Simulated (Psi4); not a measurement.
HF₂ (SMILES F.[F-]), charge -1, singlet, at a GFN2-xTB geometry (a gas-phase anion, which may not be bound at this level). Base run: B3LYP/6-311G** (Psi4 1.11).

The Psi4 input:
```
memory 2 GB

molecule mol {
-1 1
F    -0.000000   -0.000000   -1.140698
H     0.000000    0.000000    0.000000
F     0.000000    0.000000    1.140698
}

set {
  basis 6-311g**
  reference rks
}

energy('b3lyp')
print_variables()
```

Each row names what was changed in the base input (with any setting that the change needs).

```tsv
change	E (Eh)
base	-200.38810
functional = revpbe	-200.30892
functional = r2scan	-200.30147
functional = tpssh	-200.37055
functional = m11	-200.35994
functional = m06	…
functional = cam-b3lyp	-200.34194
functional = m06-l	-200.35139
functional = m06-2x	…
functional = wb97x-v	-200.31083
functional = blyp	…
functional = b3lyp5	…
functional = dsd-pbep86	-200.10045
```

Q: Complete the blanks.

A: 
- functional = m06, E (Eh): -200.31866
- functional = m06-2x, E (Eh): -200.31907
- functional = blyp, E (Eh): -200.36150
- functional = b3lyp5, E (Eh): -200.31260

Totals shift with the method and basis; they matter in differences.

A gas-phase anion may not be bound at this level; its values then depend on the basis.
